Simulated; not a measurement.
Correlation energies from several functionals, in hartree. Species: Ag [Kr] 4d10 5s1; N [He] 2s2 2p3; Bk4+ [Rn] 5f7. All-electron calculation, non-relativistic Kohn-Sham, LDA (Slater exchange, Perdew-Wang correlation), spin-polarised, spherical densities, point nucleus. Program: a radial shooting solver on a logarithmic mesh with Libxc functionals. Every spin shell is full or empty, so the densities are truly spherical. Functionals are evaluated on that one density, not self-consistently.

functional,Ag,N,Bk4+
PW92,-4.4411,-0.42562,-10.085
VWN5,-4.4608,-0.42803,-10.125
Chachiyo,-4.3808,-0.41197,-9.9752
PBE,-2.4714,-0.17791,-6.0061
LYP,-2.3654,-0.19225,-5.1605
P86,-2.8005,-0.19512,-6.7305
AM05,-4.1324,-0.37928,-9.5446
OP (B88),-2.2946,-0.19298,-5.0872
SCAN,-2.4770,-0.18028,-6.0580
r2SCAN,-2.4910,-0.18133,-6.0673
B95,-2.9947,-0.18996,-7.5388
Tao-Mo,-2.3852,-0.15162,-5.8928

Time and hardware: 3 timed runs behind this took 0.12 to 0.42 s of wall time each, on one thread (processor not recorded).
